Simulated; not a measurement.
A set of 12 reactions (substitution), with CCSD(T)/CBS values in kJ/mol:

| reaction | ΔE |
| --- | --- |
| `C=CCBr` + `[SiH3]S` → `C=CS[SiH3]` + `CBr` | 15.8 |
| `CCCC(=O)CCC` + `C[NH][Al]([Cl])[Cl]` → `CC[N](C)[Al]([Cl])[Cl]` + `CCCC(C)=O` | 25.7 |
| `C/C=C(\F)C(F)F` + H–F → `F/C=C(\F)C(F)F` + CH₄ | 71.1 |
| `FC[O][GeH3]` + `OB(O)[SiH3]` → `OB([SiH3])OCF` + `[OH][GeH3]` | 6.3 |
| `C[S][Ti]([F])([F])[F]` + `[NH2][Al]([Cl])[Cl]` → `C[NH][Al]([Cl])[Cl]` + `[F][Ti]([F])([F])[SH]` | 36.1 |
| `CCCCOC(C)=O` + CH₃OH → `COCOC(C)=O` + `CCC` | 18.6 |
| `NCC1O[SiH2]1` + HCl → `ClC1O[SiH2]1` + CH₃NH₂ | 41.4 |
| `C[SiH2][SiH](C)F` + `O=COCO` → `COCOC=O` + `C[SiH](F)[SiH3]` | 94.6 |
| `CSS[SiH2]O` + `N=C=S` → `CN=C=S` + `O[SiH2]SS` | 24.2 |
| `C/C=C(\F)C(F)F` + NH₃ → `C/C=C(\N)F` + `FCF` | 19.2 |
| `[CH3][Ga]([F])[Br]` + `COB(O)Br` → `COB(Br)OC` + `[F][GaH][Br]` | 101.7 |
| `C[N](C)[Al]([Cl])[Cl]` + `CO[SiH2]S` → `CO[SiH2]SC` + `C[NH][Al]([Cl])[Cl]` | -23.6 |

Program: an electronic-structure code. Geometries: PBE0-D4/def2-TZVP. ΔE: electronic, gas phase. CBS: MP2 limit from def2 TZ/QZ plus the TZ coupled-cluster correction, frozen cores. This one scheme is used for every species. Double bonds are as drawn, so ΔE can hold a change between cis and trans. DFT in def2-TZVPP. B3LYP here is the variant with VWN-RPA as its local correlation; programs differ in this. For Br, Ga, Ge, Ti outer-core shells are correlated without core-valence functions, which leaves a few kJ/mol of doubt a bond. Scalar relativity is left out up to krypton. One conformer a species, not always the lowest.

Give the mean, mean absolute and largest difference (level minus CCSD(T)/CBS, kJ/mol) for: r2SCAN-D4, PBE0-D4, B3LYP-D4, ωB97X-V, ωB97M-V, B2PLYP, PBE, MP2/def2-TZVPP, SCS-MP2/def2-TZVPP, CCSD(T)/def2-TZVPP, MP2/def2-QZVPP, SCS-MP2/def2-QZVPP, MP2/CBS(def2), CCSD/CBS(def2). (Estimate.)

The program gave:
| level | mean | mean absolute | largest |
| --- | --- | --- | --- |
| r2SCAN-D4 | -3.9 | 4.4 | -18.1 |
| PBE0-D4 | -3.8 | 4.0 | -10.7 |
| B3LYP-D4 | -6.1 | 6.4 | -17.2 |
| ωB97X-V | -5.2 | 5.5 | -15.9 |
| ωB97M-V | -3.3 | 3.4 | -13.5 |
| B2PLYP | -4.5 | 5.0 | -13.5 |
| PBE | -5.8 | 6.4 | -20.5 |
| MP2/def2-TZVPP | 0.5 | 2.2 | -4.9 |
| SCS-MP2/def2-TZVPP | -2.5 | 3.0 | -6.0 |
| CCSD(T)/def2-TZVPP | -1.6 | 3.0 | -5.6 |
| MP2/def2-QZVPP | 1.4 | 2.6 | 7.6 |
| SCS-MP2/def2-QZVPP | -1.6 | 1.7 | -4.6 |
| MP2/CBS(def2) | 2.2 | 3.7 | 9.9 |
| CCSD/CBS(def2) | -0.5 | 1.4 | -4.7 |

The largest T1 diagnostic in the set is 0.025, for `[F][Ti]([F])([F])[SH]` (customary mark 0.02).

CCSD(T)/CBS is a level of theory with its own doubt, and the functionals carry their triple-zeta basis error, so these figures describe this set and don't rank the functionals.

Wall-clock times of runs on species here (2 to 22 atoms): PBE0-D4/def2-TZVPP single point (45 runs), 0.15 to 17 s each on 2 to 4 threads, plus one NVIDIA H100 GPU for 7 of the runs; wB97X-V/def2-TZVPP single point (45 runs), 0.4 to 20 s each on 2 to 4 threads, plus one NVIDIA H100 GPU for 7 of the runs; MP2/def2-QZVPP single point (35 runs), 4.9 to 51 s each on 2 to 4 threads, plus one NVIDIA H100 GPU for 7 of the runs; PBE0-D4/def2-TZVP vibrational analysis (39 runs), 1.2 s to 4.2 min each on 2 to 4 threads, plus one NVIDIA H100 GPU for 3 of the runs. They ran on various AMD EPYC, Arm Neoverse and Intel Xeon processors (where recorded). Some hosts and some GPUs were shared, so the times are rough. The program was a development build.
